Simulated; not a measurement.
Reaction (redistribution): `[OH][Al]([Cl])[O][SiH3]` + `C[SiH2]B(F)S` → `FB(S)[SiH2][SiH3]` + `C[O][Al]([OH])[Cl]`

Calculated with an electronic-structure code (gas phase, PBE0-D4/def2-TZVP geometries, no zero-point term in ΔE). CCSD(T)/CBS adds triple-zeta CCSD(T) − MP2 to the extrapolated MP2 energy (def2 sets, frozen cores). DFT in def2-TZVPP. B3LYP here is the variant with VWN-RPA as its local correlation; programs differ in this. HSE06 is defined as in plane-wave codes. One conformer a species, not always the lowest.

CCSD(T)/CBS gives +48.3 kcal/mol.

**Question.** Another level gave +42.7 kcal/mol. Which?
A. HSE06/def2-TZVPP
B. revPBE/def2-TZVPP
C. B2PLYP/def2-TZVPP
D. B3LYP/def2-TZVPP

**Answer.** A. HSE06 42.7, revPBE 39.6, B3LYP 45.6, B2PLYP 47.7 kcal/mol.

Largest T1 diagnostic among the species: 0.015.

At CCSD(T), def2-SVP lies −6.7 kcal/mol from the extrapolated value and def2-TZVPP −0.9 kcal/mol. From PBE to PBE0 (25 % exact exchange), in def2-TZVPP and without D4, ΔE moves by +2.7 kcal/mol.

CCSD(T)/CBS has its own doubt, a few kJ/mol and more with outer-core shells, so smaller differences from it don't rank the levels.

Wall-clock times of runs on species here (9 to 11 atoms): PBE0-D4/def2-TZVPP single point (4 runs), 2 to 3.8 s each; PBE0-D4/def2-TZVP vibrational analysis (4 runs), 86 s to 3 min each. They ran on 4 threads of various AMD EPYC, Arm Neoverse and Intel Xeon processors. The hosts were shared, so the times are rough. The program was a development build.
